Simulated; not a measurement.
`B[SiH2]COC` + `CCO` → `B[SiH2]OCC` + `COC`  (ligand exchange at the Si–C bond)

Computed with an electronic-structure code on PBE0-D4/def2-TZVP structures; ΔE is electronic, products minus reactants. CCSD(T)/CBS is the MP2 limit (def2-TZVPP, def2-QZVPP) plus CCSD(T) − MP2 in def2-TZVPP, frozen cores. DFT in def2-TZVPP. B3LYP here is the variant with VWN-RPA as its local correlation; programs differ in this. One conformer a species, not always the lowest.

(1) Is it downhill or uphill in electronic energy at CCSD(T)/CBS, and by how much? (Estimate.)

(2) What do these levels give: B3LYP-D4, ωB97M-V, B2PLYP, PBE, r2SCAN, PBE0, B3LYP, HF/def2-TZVPP, SCS-MP2/def2-TZVPP, HF/def2-QZVPP, MP2/def2-QZVPP, CCSD/CBS(def2)? (An estimate is asked.)

Largest T1 diagnostic among the species: 0.011.

## Answers

(1) The program gave: Downhill: ΔE = -102.6 kJ/mol.

(2) The calculation gave: B3LYP-D4 -105.6, ωB97M-V -101.7, B2PLYP -106.6, PBE -90.9, r2SCAN -102.4, PBE0 -95.1, B3LYP -104.8, HF/def2-TZVPP -119.2, SCS-MP2/def2-TZVPP -108.6, HF/def2-QZVPP -120.3, MP2/def2-QZVPP -106.1, CCSD/CBS(def2) -104.5 kJ/mol.

From PBE to PBE0 (25 % exact exchange), in def2-TZVPP and without D4, ΔE moves by −4.2 kJ/mol. In def2-TZVPP, CCSD(T) changes the Hartree–Fock value by +16.3 kJ/mol (the triples alone add +1.9 kJ/mol) and MP2 changes it by +13.3 kJ/mol.

Wall-clock times of runs on species here (9 to 14 atoms): PBE0-D4/def2-TZVPP single point (4 runs), 1.1 to 3.7 s each; B97M-V/def2-TZVPP single point (3 runs), 3.7 to 12 s each; PBE0-D4/def2-TZVP relaxation (4 runs), 6 to 72 s each; CCSD(T)/def2-TZVPP single point (4 runs), 17 s to 5.1 min each. They ran on 2 to 4 threads of Arm Neoverse V1 (where recorded). Some hosts were shared, so the times are rough. The program was a development build.
